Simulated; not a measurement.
Rb3+, 34 electrons, occupied as [Ar] 3d10 4p6 (not the ground configuration).

Method: scalar-relativistic Kohn-Sham, MS2 meta-GGA, spin-polarised, spherical densities, finite nucleus; meta-GGA in the generalised Kohn-Sham scheme; Fermi nuclear charge, rms radius 4.2036 fm; computed with a radial shooting solver on a logarithmic mesh with Libxc functionals.

Energy parts (eV):
| part | energy |
|---|---|
| total | -81015.036 |
| kinetic | 82975.312 |
| electron-nucleus | -193986.113 |
| Hartree | 32701.700 |
| exchange-correlation | -2705.935 |

Orbitals (lengths in bohr, moments of r in powers of bohr):
orbital	occ.	eigenvalue (eV)	<1/r>
1s	2	-15095.80	37.89
2s	2	-2056.610	8.451
2p	6	-1823.458	8.238
3s	2	-341.8363	2.815
3p	6	-266.2559	2.656
3d	10	-142.8686	2.394
4s	0	-66.0203	0.9575
4p	6	-48.2415	0.8425
4d	0	-23.8030	0.6053

The highest occupied level is 4p at -48.242 eV. The configuration is held as typed, so some empty levels lie below it. The density falls to 0.001 e/bohr^3 at r = 3.26 bohr.

Timing: the calculation behind this took 0.16 s of wall time on one thread (processor not recorded).
